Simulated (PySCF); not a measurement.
B3LYP has the VWN-RPA correlation part, as in Gaussian. 

Calculation: PySCF 2.14.0 with B3LYP-D3(BJ)/def2-TZVP // PBE0-D4/def2-TZVP.

```python
import json, numpy as np
from pyscf import gto, dft
from fastk import lowrank_exchange
atoms = """
C     -1.648513    -0.032465     0.127226
C     -0.439630     0.118735    -0.793751
Si     1.174505    -0.215664     0.087865
O      2.490240    -0.112735    -0.905250
H     -2.584684     0.168132    -0.399263
H     -1.714657    -1.044324     0.536152
H     -1.595796     0.657083     0.974162
H     -0.408071     1.129718    -1.216487
H     -0.515781    -0.565423    -1.645769
H      1.300326     0.743531     1.226001
H      1.190187    -1.603218     0.616480
H      2.751865     0.756625    -1.209559
"""
def scf(charge, spin, dm0=None):
    mol = gto.M(atom=atoms, basis='def2-tzvp', ecp={}, charge=charge, spin=spin, verbose=4, max_memory=5040)
    mf = dft.KS(mol, xc='b3lyp').density_fit(auxbasis="def2-universal-jkfit")
    mf.disp = 'd3bj'
    mf.grids.level = 3
    mf.conv_tol = 1e-8
    mf.max_cycle = 60
    mf.kernel(dm0)
    if not mf.converged:
        mf = mf.newton().run(mf.mo_coeff, mf.mo_occ).undo_soscf()
    return mf
mf = scf(0, 0)
lowrank_exchange(mf)  # same exchange matrices as the stock routine, built faster for response steps
e, occ = np.ravel(mf.mo_energy), np.ravel(mf.mo_occ)
ev = 27.211386245988
occupied, empty = np.sort(e[occ > 0]) * ev, np.sort(e[occ == 0]) * ev
print("highest occupied levels (eV):", np.round(occupied[-6:], 3))
print("lowest empty levels (eV):", np.round(empty[:6], 3))
res = dict(converged=bool(mf.converged), energy=mf.e_tot, dispersion=float(mf.get_dispersion()) if mf.do_disp() else 0.0, nlc=bool(mf.do_nlc()), nao=mf.mol.nao, cycles=mf.cycles,
           occupied=occupied[-8:].tolist(), empty=empty[:8].tolist(), dipole=mf.dip_moment().tolist(), s2=float(mf.spin_square()[0]),
           mulliken=mf.mulliken_pop(verbose=3)[1].tolist(), meta_lowdin=mf.mulliken_meta(verbose=3)[1].tolist())
mf.grids = dft.gen_grid.Grids(mf.mol).set(level=1).build()  # coarser grid for the response steps
for singlet, n in ((True, 6), (False, 3)):
    td = mf.TDA(); td.singlet = singlet; td.nstates = n; td.conv_tol = 1e-4; td.kernel(); td.analyze(verbose=3)
    res["singlets" if singlet else "triplets"] = dict(e=(td.e * ev).tolist(), converged=np.ravel(td.converged).tolist(), f=td.oscillator_strength().tolist() if singlet else None)
dm = mf.make_rdm1()
res["vertical"] = []
for charge, spin in [(1, 1)]:
    ion = scf(charge, spin, np.array([dm / 2, dm / 2]) if dm.ndim == 2 else dm.sum(0))
    res["vertical"].append(dict(charge=charge, spin=spin, energy=ion.e_tot, converged=bool(ion.converged), s2=float(ion.spin_square()[0]), homo=float(np.ravel(ion.mo_energy)[np.ravel(ion.mo_occ) > 0].max() * ev)))
json.dump(res, open("result.json", "w"))
```

Output (fastk is a local helper that only speeds up exchange builds; the second block of atomic charges is the meta-Löwdin one):

```
nuclear repulsion = 174.491361886945
number of shells = 78
number of NR pGTOs = 265
number of NR cGTOs = 178
basis = def2-tzvp
ecp = {}

******** <class 'pyscf.df.df_jk.DFRKS'> ********
method = DFRKS
initial guess = minao
damping factor = 0
level_shift factor = 0
DIIS = <class 'pyscf.scf.diis.CDIIS'>
diis_start_cycle = 1
diis_space = 8
diis_damp = 0
SCF conv_tol = 1e-08
SCF conv_tol_grad = None
SCF max_cycles = 60
direct_scf = False
XC library pyscf.dft.libxc version 7.1.2
    S. Lehtola, C. Steigemann, M. J. T. Oliveira, and M. A. L. Marques,  SoftwareX 7, 1–5 (2018)
XC functionals = b3lyp
    P. J. Stephens, F. J. Devlin, C. F. Chabalowski, and M. J. Frisch,  J. Phys. Chem. 98, 11623 (1994)
radial grids:
    Treutler-Ahlrichs [JCP 102, 346 (1995); DOI:10.1063/1.469408] (M4) radial grids

becke partition: Becke, JCP 88, 2547 (1988); DOI:10.1063/1.454033
grids dens level: 3
symmetrized grids: False
small_rho_cutoff = 0
Initial guess from minao.
tot grids = 139968
******** <class 'pyscf.df.df.DF'> ********
auxbasis = def2-universal-jkfit
Calc dispersion correction with DFTD3.
Parameters: xc=b3lyp, version=d3bj, atm=False
init E= -445.945762021564
  HOMO = -0.340555955519396  LUMO = -0.0432516673708616  gap/eV = 8.09006
cycle= 1 E= -445.773372277605  delta_E= 0.172  |g|= 0.85  |ddm|= 2.36
  HOMO = -0.15079965272288  LUMO = 0.0306742145688837  gap/eV = 4.93816
cycle= 2 E= -445.529428047156  delta_E= 0.244  |g|= 1.41  |ddm|= 2.16
  HOMO = -0.281992663160785  LUMO = 0.000230627032462669  gap/eV = 7.67969
cycle= 3 E= -445.904721249175  delta_E= -0.375  |g|= 0.134  |ddm|= 1.73
  HOMO = -0.293045469403758  LUMO = 0.00278948619061141  gap/eV = 8.05008
cycle= 4 E= -445.907831023762  delta_E= -0.00311  |g|= 0.0614  |ddm|= 0.126
  HOMO = -0.288365786833945  LUMO = 0.00397982091337296  gap/eV = 7.95513
cycle= 5 E= -445.908744046421  delta_E= -0.000913  |g|= 0.00703  |ddm|= 0.0452
  HOMO = -0.2887822965538  LUMO = 0.003793500015306  gap/eV = 7.96139
cycle= 6 E= -445.908755341844  delta_E= -1.13e-05  |g|= 0.00153  |ddm|= 0.00662
  HOMO = -0.288724391072704  LUMO = 0.00377068208661213  gap/eV = 7.95920
cycle= 7 E= -445.908755795929  delta_E= -4.54e-07  |g|= 0.000691  |ddm|= 0.00143
  HOMO = -0.288752790244551  LUMO = 0.00376601712092444  gap/eV = 7.95984
cycle= 8 E= -445.908755904607  delta_E= -1.09e-07  |g|= 8.08e-05  |ddm|= 0.000477
  HOMO = -0.288750843254526  LUMO = 0.00376794804107012  gap/eV = 7.95984
cycle= 9 E= -445.908755906069  delta_E= -1.46e-09  |g|= 2.4e-05  |ddm|= 7.32e-05
  HOMO = -0.288754058755211  LUMO = 0.00376645970009428  gap/eV = 7.95989
Extra cycle  E= -445.908755906044  delta_E= 2.52e-11  |g|= 2.72e-05  |ddm|= 3.79e-05
converged SCF energy = -445.908755906044
highest occupied levels (eV): [-10.606 -10.173  -9.719  -9.526  -8.687  -7.857]
lowest empty levels (eV): [0.102 0.728 1.839 1.95  2.341 2.501]
Calc dispersion correction with DFTD3.
Parameters: xc=b3lyp, version=d3bj, atm=False
Dipole moment(X, Y, Z, Debye): -0.76812,  1.45526, -0.54334
 ** Mulliken atomic charges  **
charge of    0C =     -0.34519
charge of    1C =     -0.28550
charge of    2Si =      0.48460
charge of    3O =     -0.53926
charge of    4H =      0.11324
charge of    5H =      0.11535
charge of    6H =      0.11193
charge of    7H =      0.09215
charge of    8H =      0.10731
charge of    9H =     -0.09215
charge of   10H =     -0.07145
charge of   11H =      0.30898
 ** Mulliken atomic charges  **
charge of    0C =     -0.31861
charge of    1C =     -0.46032
charge of    2Si =      0.91307
charge of    3O =     -0.75567
charge of    4H =      0.11099
charge of    5H =      0.10732
charge of    6H =      0.10659
charge of    7H =      0.10872
charge of    8H =      0.11535
charge of    9H =     -0.14790
charge of   10H =     -0.12691
charge of   11H =      0.34739
tot grids = 41728

******** <class 'pyscf.tdscf.rks.TDA'> for <class 'pyscf.df.df_jk.DFRKS'> ********
nstates = 6 singlet
deg_eia_thresh = 1.000e-03
wfnsym = None
conv_tol = 0.0001
eigh lindep = 1e-12
eigh level_shift = 0
eigh max_cycle = 100

Excitation energies (eV)
[6.84507891 7.62554017 7.6770604  8.44397652 8.47554676 8.71700575]

** Singlet excitation energies and oscillator strengths **
Excited State   1:      6.84508 eV    181.13 nm  f=0.0089
Excited State   2:      7.62554 eV    162.59 nm  f=0.0185
Excited State   3:      7.67706 eV    161.50 nm  f=0.0091
Excited State   4:      8.44398 eV    146.83 nm  f=0.0009
Excited State   5:      8.47555 eV    146.28 nm  f=0.0034
Excited State   6:      8.71701 eV    142.23 nm  f=0.0057

******** <class 'pyscf.tdscf.rks.TDA'> for <class 'pyscf.df.df_jk.DFRKS'> ********
nstates = 3 triplet
deg_eia_thresh = 1.000e-03
wfnsym = None
conv_tol = 0.0001
eigh lindep = 1e-12
eigh level_shift = 0
eigh max_cycle = 100

Excitation energies (eV)
[6.55821164 7.27208856 7.31460523]

** Triplet excitation energies and oscillator strengths **
Excited State   1:      6.55821 eV    189.05 nm  f=0.0000
Excited State   2:      7.27209 eV    170.49 nm  f=0.0000
Excited State   3:      7.31461 eV    169.50 nm  f=0.0000

nuclear repulsion = 174.491361886945
number of shells = 78
number of NR pGTOs = 265
number of NR cGTOs = 178
basis = def2-tzvp
ecp = {}

******** <class 'pyscf.df.df_jk.DFUKS'> ********
method = DFUKS
initial guess = minao
damping factor = 0
level_shift factor = 0
DIIS = <class 'pyscf.scf.diis.CDIIS'>
diis_start_cycle = 1
diis_space = 8
diis_damp = 0
SCF conv_tol = 1e-08
SCF conv_tol_grad = None
SCF max_cycles = 60
direct_scf = False
number electrons alpha = 21  beta = 20
XC library pyscf.dft.libxc version 7.1.2
    S. Lehtola, C. Steigemann, M. J. T. Oliveira, and M. A. L. Marques,  SoftwareX 7, 1–5 (2018)
XC functionals = b3lyp
    P. J. Stephens, F. J. Devlin, C. F. Chabalowski, and M. J. Frisch,  J. Phys. Chem. 98, 11623 (1994)
radial grids:
    Treutler-Ahlrichs [JCP 102, 346 (1995); DOI:10.1063/1.469408] (M4) radial grids

becke partition: Becke, JCP 88, 2547 (1988); DOI:10.1063/1.454033
grids dens level: 3
symmetrized grids: False
small_rho_cutoff = 0
tot grids = 139968
******** <class 'pyscf.df.df.DF'> ********
auxbasis = def2-universal-jkfit
Calc dispersion correction with DFTD3.
Parameters: xc=b3lyp, version=d3bj, atm=False
init E= -445.908755906044
  alpha nocc = 21  HOMO = -0.288751419753437  LUMO = 0.0037677125362135
  beta  nocc = 20  HOMO = -0.319222690135109  LUMO = -0.288751419753436

WARN: HOMO -0.288751419753437 >= LUMO -0.288751419753436

cycle= 1 E= -445.497702257026  delta_E= 0.411  |g|= 0.249  |ddm|= 0.511
  alpha nocc = 21  HOMO = -0.581340156908285  LUMO = -0.231651475940807
  beta  nocc = 20  HOMO = -0.571561667273502  LUMO = -0.528753935470097
  HOMO = -0.571561667274  LUMO = -0.52875393547  gap/eV = 1.16486
cycle= 2 E= -445.477977082959  delta_E= 0.0197  |g|= 0.352  |ddm|= 0.541
  alpha nocc = 21  HOMO = -0.55286235380836  LUMO = -0.197264865150139
  beta  nocc = 20  HOMO = -0.540699606580031  LUMO = -0.468389094009495
  HOMO = -0.54069960658  LUMO = -0.468389094009  gap/eV = 1.96767
cycle= 3 E= -445.53435423735  delta_E= -0.0564  |g|= 0.0676  |ddm|= 0.221
  alpha nocc = 21  HOMO = -0.546564284550987  LUMO = -0.193231285191639
  beta  nocc = 20  HOMO = -0.535698694859951  LUMO = -0.459498372084262
  HOMO = -0.53569869486  LUMO = -0.459498372084  gap/eV = 2.07352
cycle= 4 E= -445.535270319137  delta_E= -0.000916  |g|= 0.0553  |ddm|= 0.0724
  alpha nocc = 21  HOMO = -0.544368093641997  LUMO = -0.190729272376515
  beta  nocc = 20  HOMO = -0.531930377900819  LUMO = -0.456632933250752
  HOMO = -0.531930377901  LUMO = -0.456632933251  gap/eV = 2.04895
cycle= 5 E= -445.5365696927  delta_E= -0.0013  |g|= 0.0138  |ddm|= 0.0376
  alpha nocc = 21  HOMO = -0.54453571301358  LUMO = -0.191077078316996
  beta  nocc = 20  HOMO = -0.532041868891836  LUMO = -0.455643570107078
  HOMO = -0.532041868892  LUMO = -0.455643570107  gap/eV = 2.07890
cycle= 6 E= -445.536658563252  delta_E= -8.89e-05  |g|= 0.00402  |ddm|= 0.00964
  alpha nocc = 21  HOMO = -0.545159922674011  LUMO = -0.191468903779527
  beta  nocc = 20  HOMO = -0.532539076487302  LUMO = -0.455518925364224
  HOMO = -0.532539076487  LUMO = -0.455518925364  gap/eV = 2.09583
cycle= 7 E= -445.536668394759  delta_E= -9.83e-06  |g|= 0.00215  |ddm|= 0.00474
  alpha nocc = 21  HOMO = -0.545089423969676  LUMO = -0.191448505157938
  beta  nocc = 20  HOMO = -0.532470524469537  LUMO = -0.455512352297959
  HOMO = -0.53247052447  LUMO = -0.455512352298  gap/eV = 2.09414
cycle= 8 E= -445.536670864226  delta_E= -2.47e-06  |g|= 0.000814  |ddm|= 0.00181
  alpha nocc = 21  HOMO = -0.545166857714979  LUMO = -0.191541887263541
  beta  nocc = 20  HOMO = -0.532553416730324  LUMO = -0.455523015474576
  HOMO = -0.53255341673  LUMO = -0.455523015475  gap/eV = 2.09610
cycle= 9 E= -445.536671388784  delta_E= -5.25e-07  |g|= 0.000169  |ddm|= 0.000964
  alpha nocc = 21  HOMO = -0.545139396797682  LUMO = -0.19153109635248
  beta  nocc = 20  HOMO = -0.532537193628361  LUMO = -0.45551243796298
  HOMO = -0.532537193628  LUMO = -0.455512437963  gap/eV = 2.09595
cycle= 10 E= -445.536671458413  delta_E= -6.96e-08  |g|= 9.5e-05  |ddm|= 0.000439
  alpha nocc = 21  HOMO = -0.54514597286594  LUMO = -0.191536667753238
  beta  nocc = 20  HOMO = -0.532550120304924  LUMO = -0.455515336368798
  HOMO = -0.532550120305  LUMO = -0.455515336369  gap/eV = 2.09622
cycle= 11 E= -445.536671476267  delta_E= -1.79e-08  |g|= 5.38e-05  |ddm|= 0.000232
  alpha nocc = 21  HOMO = -0.545142295086488  LUMO = -0.191539507011984
  beta  nocc = 20  HOMO = -0.53255242429863  LUMO = -0.455521657347276
  HOMO = -0.532552424299  LUMO = -0.455521657347  gap/eV = 2.09611
cycle= 12 E= -445.536671481487  delta_E= -5.22e-09  |g|= 2.34e-05  |ddm|= 0.000143
  alpha nocc = 21  HOMO = -0.545136139368629  LUMO = -0.191533822603658
  beta  nocc = 20  HOMO = -0.532547817217284  LUMO = -0.455514301486758
  HOMO = -0.532547817217  LUMO = -0.455514301487  gap/eV = 2.09619
Extra cycle  E= -445.536671482249  delta_E= -7.61e-10  |g|= 2.42e-05  |ddm|= 5.51e-05
converged SCF energy = -445.536671482249  <S^2> = 0.75573904  2S+1 = 2.0057308
```

Cost: around 110 core-seconds (rough).
